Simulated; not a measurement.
The protactinium ion Pa12+, configuration [Xe] 4f14 5d10 6s1. Method: scalar-relativistic Kohn-Sham, LDA (Slater exchange, Perdew-Wang correlation), spin-unpolarised, spherical densities, finite nucleus; Fermi nuclear charge, rms radius 5.6995 fm; computed with a radial shooting solver on a logarithmic mesh with Libxc functionals.

Normalised radial functions P(r) = r R(r), r in bohr:

r,6p
0.001298,0.0041
0.001731,0.0065
0.002309,0.0103
0.003079,0.0162
0.004107,0.0253
0.005434,0.0386
0.007247,0.0585
0.009666,0.0863
0.01289,0.1223
0.0172,0.1638
0.02293,0.2010
0.03035,0.2145
0.04047,0.1772
0.05398,0.0638
0.072,-0.1139
0.09603,-0.2711
0.1271,-0.2652
0.1695,-0.0141
0.226,0.3267
0.3015,0.3796
0.4021,-0.0394
0.532,-0.5331
0.7096,-0.4914
0.9464,0.2189
1.262,0.9172
1.684,0.9316
2.228,0.4670
2.971,0.1077
3.963,0.0098

6p (empty): eigenvalue -167.88 eV, 4 radial nodes at r = 0.0603, 0.171, 0.394, 0.878 bohr, <r> = 1.50 bohr, 90 % of the charge inside 2.08 bohr.

Time and hardware: the run behind this took 0.15 s on one thread (processor not recorded).
